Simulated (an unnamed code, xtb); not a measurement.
**Two structures of C2H5Al2**

Structure a is a doublet given by its coordinates and structure b is a doublet given by its coordinates. Both are isolated molecules in the gas phase, relaxed with PBE0-D3(BJ)/def2-SVP.

a (Å):

```xyz
9

C    -0.8166    2.1395   -2.6129
C     0.6186   -0.3557   -2.7232
Al    1.0239    1.5213   -2.2948
Al   -1.0023    0.4137   -3.6029
H    -1.4082    1.9382   -1.6899
H    -1.1171    3.1335   -2.9732
H     2.3988    2.3041   -2.1134
H     1.3115   -1.0889   -3.1597
H     0.1821   -0.8266   -1.8122
```

Close contacts (Å): C1–Al3 1.97, C1–Al4 2.00, C2–Al3 1.97, C2–Al4 2.00, Al3–Al4 2.65, C1–H5 1.11, C1–H6 1.10, C2–H8 1.10, C2–H9 1.11, Al3–H7 1.59.

b (Å):

```xyz
9

C    -0.5776   -0.0401   -0.8343
C     0.1390   -1.0216   -0.2980
Al    0.0696   -3.0054    0.0239
Al    1.8369   -1.4534    0.6322
H     0.8797   -2.5428    1.6127
H    -1.5608   -0.2065   -1.2980
H    -0.2304    1.0038   -0.8476
H     3.1734   -0.8148    1.1886
H     1.8689   -2.8972   -0.3572
```

Close contacts (Å): C1–C2 1.33, C2–Al3 2.01, C2–Al4 1.98, Al3–Al4 2.43, C1–H6 1.10, C1–H7 1.10, Al3–H5 1.84, Al3–H9 1.84, Al4–H5 1.75, Al4–H8 1.58, Al4–H9 1.75.

Q: Estimate which is lower in electronic energy at CCSD(T)/def2-SVP, and by roughly how much.

A: The CCSD(T)/def2-SVP calculation puts structure a lower, by 19.0 kcal/mol.

Level by level:

```csv
level,geometry,E(b) − E(a) (kcal/mol),departure from the last row (kcal/mol),"job, with rough time for the two"
PBE0-D3(BJ)/def2-SVP,PBE0-D3(BJ)/def2-SVP,+22.4,+3.4,"optimisation, 59 s"
HF/def2-SVP,PBE0-D3(BJ)/def2-SVP,+22.2,+3.2,part of the CCSD(T) run
MP2/def2-SVP,PBE0-D3(BJ)/def2-SVP,+28.0,+8.9,part of the CCSD(T) run
CCSD(T)/def2-SVP,PBE0-D3(BJ)/def2-SVP,+19.0,,"single point, 17 s"
```

The levels shown agree on the order. The largest departure from CCSD(T)/def2-SVP is that of MP2/def2-SVP, 8.9 kcal/mol. Levels run at GFN2-xTB geometries aren't shown. MP2 in a larger basis moves the difference by +2.4 kcal/mol, a step that isn't added because spin contamination makes open-shell MP2 unreliable in this search.

With harmonic frequencies from PBE0-D3(BJ)/def2-SVP (ideal gas, rigid rotor, one conformer each, 600 K, 1 atm): the zero-point term adds −1.6 kcal/mol; ΔH is +16.6 and ΔG +18.5 kcal/mol.

Open shells are spin-unrestricted, with notable spin contamination under HF/def2-SVP, MP2/def2-SVP, CCSD(T)/def2-SVP. The correlated steps freeze 12 core orbitals. Codes used: unnamed code; the last row on 2 threads of Arm Neoverse V2 on a shared host.

14 timed runs behind this (inputs of 9 atoms), on 2 threads of Arm Neoverse V2. The machines were shared, and the unnamed code was a development build.
